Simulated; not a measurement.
Input:

Input:
```yaml
crystal:
  periodic: [false, false, false]
  atoms:
    - {symbol: B, position_ang: [-0.00000000, -0.00000000, -0.65016523]}
    - {symbol: F, position_ang: [0.00000000, 0.00000000, 0.56413896]}
    - {symbol: H, position_ang: [-0.00000000, -0.00000000, -1.82642451]}
basis:
  gaussian:
    orbitals: STO-3G
hamiltonian:
  xc: {name: PBE0}
total_charge: 1
```

**Question.** Predict the final energy.

**Answer.** -123.14228 Eh (PBE0/STO-3G). The basis has 11 functions.
